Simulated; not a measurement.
Results of a calculation; reference values are marked as such.
Trend from Ac to Lr: ionisation energy by Delta-SCF between NIST ground configurations, and size. Code: a radial shooting solver on a logarithmic mesh with Libxc functionals. Model: scalar-relativistic Kohn-Sham, PBEsol, spin-polarised, spherical densities, point nucleus; open shells are filled with parallel spins first (spin-orbit coupling, left out, can overturn this in heavy ions).

species,configuration,IE (eV),NIST (eV),kind,outermost,<r> outermost (bohr)
Ac,[Rn] 6d1 7s2,5.263,5.380,exp.,7s,4.36
Th,[Rn] 6d2 7s2,6.548,6.307,exp.,7s,4.14
Pa,[Rn] 5f2 6d1 7s2,5.684,5.9,semi-emp.,7s,4.21
U,[Rn] 5f3 6d1 7s2,5.754,6.194,exp.,7s,4.15
Np,[Rn] 5f4 6d1 7s2,6.103,6.266,exp.,7s,4.10
Pu,[Rn] 5f6 7s2,5.774,6.026,exp.,7s,4.24
Am,[Rn] 5f7 7s2,5.816,5.974,exp.,7s,4.20
Cm,[Rn] 5f7 6d1 7s2,5.699,5.992,exp.,7s,3.96
Bk,[Rn] 5f9 7s2,6.136,6.198,exp.,7s,4.03
Cf,[Rn] 5f10 7s2,6.257,6.282,exp.,7s,3.96
Es,[Rn] 5f11 7s2,6.368,6.368,exp.,7s,3.90
Fm,[Rn] 5f12 7s2,6.473,6.5,semi-emp.,7s,3.85
Md,[Rn] 5f13 7s2,6.573,6.6,semi-emp.,7s,3.79
No,[Rn] 5f14 7s2,6.672,6.626,exp.,7s,3.74
Lr,[Rn] 5f14 7s2 7p1,4.000,4.96,exp.,7p,5.10

Reference values: NIST Atomic Spectra Database (exp. = measured, semi-emp. = semi-empirical, theory = theoretical value adopted there). Open shells are spherical and high-spin; term and fine-structure splittings are not resolved. Spin-orbit splitting is averaged out at the scalar-relativistic level.

Cost: 30 timed runs behind this needed 0.34 to 0.42 s of wall time each (median 0.39 s), on one thread (processor not recorded).
